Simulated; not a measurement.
Reactions of CH$_{7}$BSi$_{2}$, SMILES `[SiH3]B1C[SiH2]1`.

Gas-phase electronic energies from the program, PBE0-D4/def2-TZVP geometries. CCSD(T)/CBS is the MP2 limit (def2-TZVPP, def2-QZVPP) plus CCSD(T) − MP2 in def2-TZVPP, frozen cores. This one scheme is used for every species. For Br, Ga outer-core shells are correlated without core-valence functions, which leaves a few kJ/mol of doubt a bond. Scalar relativity is left out up to krypton. Each species was taken in one conformer, which may not be the lowest.

Q: Order these by ΔE at CCSD(T)/CBS, lowest first. (Best estimate.)
A. `[SiH3]B1C[SiH2]1` + `C=C(N)Br` → `C=C(Br)N[SiH3]` + `B1C[SiH2]1`
B. `[SiH3]B1C[SiH2]1` + `FC(F)(F)[SiH3]` → `F[SiH]1CB1[SiH3]` + `FC(F)[SiH3]`
C. `[SiH3]B1C[SiH2]1` + `OC(O)(O)O` → `OC(O)(O)O[SiH3]` + `B1C[SiH2]1`
D. `[SiH3]B1C[SiH2]1` + `NB[SiH2][SiH3]` → `[SiH3]B[SiH2][SiH3]` + `NB1C[SiH2]1`
E. `[SiH3]B1C[SiH2]1` + `N=[C](O)[GaH2]` → `O/[C]([GaH2])=N/[SiH3]` + `B1C[SiH2]1`
F. `[SiH3]B1C[SiH2]1` + `O[SiH2][AlH2]` → `[AlH2][SiH2]O[SiH3]` + `B1C[SiH2]1`
G. `[SiH3]B1C[SiH2]1` + `CC=S` → `S=CCB1C[SiH2]1` + SiH₄

A: B (-1.63 eV), F (-1.03 eV), C (-0.80 eV), E (-0.62 eV), A (-0.49 eV), G (-0.05 eV), D (+0.36 eV).

Largest T1 diagnostic: 0.016, for `S=CCB1C[SiH2]1`.

Wall times of runs on species here (5 to 13 atoms): PBE0-D4/def2-TZVPP single point (19 runs), 0.45 to 4.9 s each; CCSD(T)/def2-TZVPP single point (19 runs), 1 s to 7.7 min each. They ran on 2 to 4 threads of various AMD EPYC, Arm Neoverse and Intel Xeon processors (where recorded). Some hosts were shared, so the times are rough. The program was a development build.
